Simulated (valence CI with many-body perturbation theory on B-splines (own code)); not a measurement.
## E1 line list for Ts⁸⁶⁺

Method: relativistic CI+MBPT: three valence electrons over a frozen Dirac-Fock core [Ar] 3d10, a basis of 11 s, 11 p, 9 d, 7 f, 5 g, 2 h, 1 i functions for each j, with the one-electron correlation potential Σ1 (screened to all orders), the two-electron term Σ2, the three-electron term Σ3, Breit, model QED; selected single and double excitations, second order for the rest (own B-spline code, finite nucleus).

No measured spectrum was set against this ion. As an estimate, large intervals hold to a few tenths of a per cent, small ones and those within an open d or f shell to about a per cent. The list stops below the first excitations out of the core. The start configuration was taken from a lighter ion of the sequence.

Lines 1 to 50 of 275 in falling wavelength, among levels below 254.23 Ry, chosen from the strongest by gf and those to the six lowest levels. Wavelengths and rates use the calculated energies. Electric multipoles are in the length gauge, E1 and E2 with the static RPA response of the core. Weak lines are less certain than strong ones. Lines between different terms over intervals too small for the method are left out, as are lines whose strength nearly cancels. The highest levels of a list are the least certain.

Levels are named by their leading jj configuration (3d3/2^4 stands for four electrons in 3d with j = 3/2), which in mixed levels can hold well under half, so a name can repeat and another be missing. Letters in brackets count levels of one name in rising energy.

| λ vac (Å) | Upper | Lower | A (s⁻¹) | S (a.u.) |
| --- | --- | --- | --- | --- |
| 67.64 | (4p1/2 4p3/2 4d3/2) J=5/2 [a] | (4s 4p3/2 4d3/2) J=3/2 [b] | 1.21e+10 | 1.11e-02 |
| 65.26 | (4p1/2 4p3/2 4d3/2) J=7/2 | (4s 4p3/2 4d3/2) J=5/2 [b] | 2.44e+10 | 2.68e-02 |
| 64.37 | (4s 4p1/2 4p3/2) J=3/2 [a] | (4s^2 4p3/2) J=3/2 | 7.81e+09 | 4.11e-03 |
| 64.12 | (4s 4p1/2 4d3/2) J=5/2 | (4s^2 4d3/2) J=3/2 | 4.27e+10 | 3.33e-02 |
| 60.93 | (4p1/2 4p3/2^2) J=3/2 | (4s 4p3/2^2) J=3/2 | 1.32e+10 | 5.91e-03 |
| 60.26 | (4p1/2^2 4d3/2) J=3/2 | (4s 4p1/2 4d3/2) J=3/2 [b] | 4.01e+10 | 1.73e-02 |
| 60.13 | (4p1/2 4p3/2^2) J=5/2 | (4s 4p3/2^2) J=3/2 | 3.77e+10 | 2.43e-02 |
| 60.12 | (4s 4p1/2 4f5/2) J=7/2 | (4s^2 4f5/2) J=5/2 | 6.22e+10 | 5.34e-02 |
| 59.39 | (4s 4p1/2 4d5/2) J=7/2 | (4s^2 4d5/2) J=5/2 | 5.73e+10 | 4.74e-02 |
| 59.07 | (4s 4p1/2 4p3/2) J=5/2 | (4s^2 4p3/2) J=3/2 | 5.26e+10 | 3.21e-02 |
| 58.95 | (4s 4p1/2 4f7/2) J=9/2 | (4s^2 4f7/2) J=7/2 | 7.75e+10 | 7.83e-02 |
| 58.77 | (4p1/2^2 4d3/2) J=3/2 | (4s 4p1/2 4d3/2) J=1/2 | 3.68e+10 | 1.47e-02 |
| 58.14 | (4p1/2 4p3/2 4d3/2) J=5/2 [a] | (4s 4p3/2 4d3/2) J=5/2 [a] | 3.79e+10 | 2.20e-02 |
| 57.83 | (4p1/2 4p3/2 4d3/2) J=1/2 [b] | (4s 4p3/2 4d3/2) J=1/2 [b] | 3.09e+10 | 5.91e-03 |
| 57.76 | (4p1/2 4p3/2 4d3/2) J=5/2 [a] | (4s 4p3/2 4d3/2) J=3/2 [a] | 2.58e+10 | 1.47e-02 |
| 57.66 | (4s 4p1/2 4f7/2) J=7/2 [b] | (4s^2 4f7/2) J=7/2 | 5.93e+10 | 4.49e-02 |
| 57.52 | (4s 4p1/2 4f5/2) J=5/2 [b] | (4s^2 4f5/2) J=5/2 | 5.80e+10 | 3.27e-02 |
| 57.37 | (4s 4p1/2 4f5/2) J=3/2 | (4s^2 4f5/2) J=5/2 | 7.36e+10 | 2.74e-02 |
| 57.33 | (4p1/2 4p3/2 4d3/2) J=5/2 [b] | (4s 4p3/2 4d3/2) J=5/2 [b] | 2.72e+10 | 1.52e-02 |
| 56.92 | (4p1/2^2 4p3/2) J=3/2 | (4s 4p1/2 4p3/2) J=1/2 | 3.23e+10 | 1.17e-02 |
| 56.91 | (4p1/2 4p3/2 4d3/2) J=3/2 [a] | (4s 4p3/2 4d3/2) J=5/2 [a] | 2.22e+10 | 8.09e-03 |
| 56.89 | (4p1/2 4p3/2 4d3/2) J=7/2 | (4s 4p3/2 4d3/2) J=7/2 | 4.71e+10 | 3.42e-02 |
| 56.89 | (4s 4p1/2 4d3/2) J=1/2 | (4s^2 4d3/2) J=3/2 | 7.36e+10 | 1.34e-02 |
| 56.88 | (4s 4p1/2 4f7/2) J=5/2 | (4s^2 4f7/2) J=7/2 | 7.40e+10 | 4.03e-02 |
| 56.55 | (4s 4p1/2 4d5/2) J=5/2 [b] | (4s^2 4d5/2) J=5/2 | 5.94e+10 | 3.18e-02 |
| 56.55 | (4p1/2 4p3/2 4d3/2) J=3/2 [a] | (4s 4p3/2 4d3/2) J=3/2 [a] | 4.25e+10 | 1.52e-02 |
| 56.53 | (4p1/2 4p3/2 4d3/2) J=1/2 [a] | (4s 4p3/2 4d3/2) J=1/2 [a] | 6.09e+10 | 1.09e-02 |
| 56.24 | (4p1/2 4p3/2 4d3/2) J=3/2 [b] | (4s 4p3/2 4d3/2) J=3/2 [b] | 3.31e+10 | 1.16e-02 |
| 56.10 | (4p1/2^2 4p3/2) J=3/2 | (4s 4p1/2 4p3/2) J=3/2 [b] | 5.88e+10 | 2.05e-02 |
| 56.04 | (4s 4p1/2^2) J=1/2 | (4s^2 4p1/2) J=1/2 | 1.22e+11 | 2.12e-02 |
| 55.91 | (4s 4p1/2 4d5/2) J=3/2 | (4s^2 4d5/2) J=5/2 | 7.56e+10 | 2.61e-02 |
| 55.56 | (4s 4p1/2 4d3/2) J=3/2 [b] | (4s^2 4d3/2) J=3/2 | 5.33e+10 | 1.80e-02 |
| 55.51 | (4p1/2^2 4d5/2) J=5/2 | (4s 4p1/2 4d5/2) J=3/2 | 5.80e+10 | 2.94e-02 |
| 55.39 | (4p1/2 4p3/2 4d3/2) J=1/2 [b] | (4s 4p3/2 4d3/2) J=3/2 [b] | 3.27e+10 | 5.48e-03 |
| 55.14 | (4p1/2^2 4f5/2) J=5/2 | (4s 4p1/2 4f5/2) J=3/2 | 7.20e+10 | 3.57e-02 |
| 55.00 | (4p1/2^2 4f5/2) J=5/2 | (4s 4p1/2 4f5/2) J=5/2 [b] | 8.37e+10 | 4.13e-02 |
| 54.96 | (4p1/2 4p3/2 4d3/2) J=7/2 | (4s 4p3/2 4d3/2) J=5/2 [a] | 1.85e+10 | 1.21e-02 |
| 54.89 | (4p1/2^2 4d5/2) J=5/2 | (4s 4p1/2 4d5/2) J=5/2 [b] | 7.47e+10 | 3.66e-02 |
| 54.75 | (4p1/2 4p3/2^2) J=1/2 | (4s 4p3/2^2) J=1/2 | 1.18e+11 | 1.91e-02 |
| 54.49 | (4p1/2^2 4f7/2) J=7/2 | (4s 4p1/2 4f7/2) J=5/2 | 1.03e+11 | 6.57e-02 |
| 53.88 | (4s 4p1/2 4p3/2) J=3/2 [b] | (4s^2 4p3/2) J=3/2 | 7.92e+10 | 2.45e-02 |
| 53.80 | (4p1/2^2 4f7/2) J=7/2 | (4s 4p1/2 4f7/2) J=7/2 [b] | 9.97e+10 | 6.13e-02 |
| 53.15 | (4s 4p1/2 4p3/2) J=1/2 | (4s^2 4p3/2) J=3/2 | 8.45e+10 | 1.25e-02 |
| 52.82 | (4p1/2^2 4f5/2) J=5/2 | (4s 4p1/2 4f5/2) J=7/2 | 1.56e+11 | 6.79e-02 |
| 52.72 | (4p1/2^2 4f7/2) J=7/2 | (4s 4p1/2 4f7/2) J=9/2 | 1.48e+11 | 8.54e-02 |
| 52.63 | (4p1/2^2 4d3/2) J=3/2 | (4s 4p1/2 4d3/2) J=5/2 | 1.66e+11 | 4.77e-02 |
| 52.45 | (4p1/2^2 4d5/2) J=5/2 | (4s 4p1/2 4d5/2) J=7/2 | 1.51e+11 | 6.44e-02 |
| 51.82 | (4p1/2 4p3/2^2) J=3/2 | (4s 4p3/2^2) J=5/2 | 1.27e+11 | 3.49e-02 |
| 51.40 | (4p1/2^2 4p3/2) J=3/2 | (4s 4p1/2 4p3/2) J=5/2 | 1.74e+11 | 4.66e-02 |
| 51.24 | (4p1/2 4p3/2^2) J=5/2 | (4s 4p3/2^2) J=5/2 | 8.29e+10 | 3.30e-02 |

Timing: the run behind this took 78 s on one thread of Intel Xeon 6975P-C (Granite Rapids). The host was shared with other jobs.
